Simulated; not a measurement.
Problem. The table gives one normalised radial function P(r) = r R(r) of Np88+ in [He] 2s2 2p1 (r in bohr). Calculated with a radial shooting solver on a logarithmic mesh with Libxc functionals: scalar-relativistic Kohn-Sham, LDA (Slater exchange, Perdew-Wang correlation), spin-unpolarised, spherical densities, point nucleus.

r	P
0.001133	0.0321
0.001395	0.0446
0.001731	0.0629
0.002131	0.0873
0.002645	0.1225
0.003256	0.1692
0.004042	0.2354
0.004976	0.3216
0.006127	0.4356
0.007604	0.5898
0.009362	0.7778
0.01162	1.0148
0.01431	1.2763
0.01775	1.5597
0.02186	1.8014
0.02713	1.9470
0.0334	1.8914
0.04146	1.5233
0.05104	0.8016
0.06335	-0.2998
0.07799	-1.5170
0.0968	-2.5920
0.1192	-3.0783
0.1479	-2.8252
0.1821	-2.0247
0.226	-1.0735
0.2783	-0.4211
0.3454	-0.1063
0.4252	-0.0176

Which n and l does it have? It may be an empty orbital.

Solution. n = 3, l = 1: the number of nodes gives n - l - 1 = 1, the rise at small r (about r^(l+1), flatter next to the nucleus through relativity) gives l, and the extent must fit the shell. The curve is that of 3p. 3p (empty): eigenvalue -12705.4 eV, 1 radial node at r = 0.0600 bohr, <r> = 0.130 bohr, 90 % of the charge inside 0.192 bohr.

Time and hardware: the run behind this took 0.04 s (wall time) on one thread (processor not recorded).
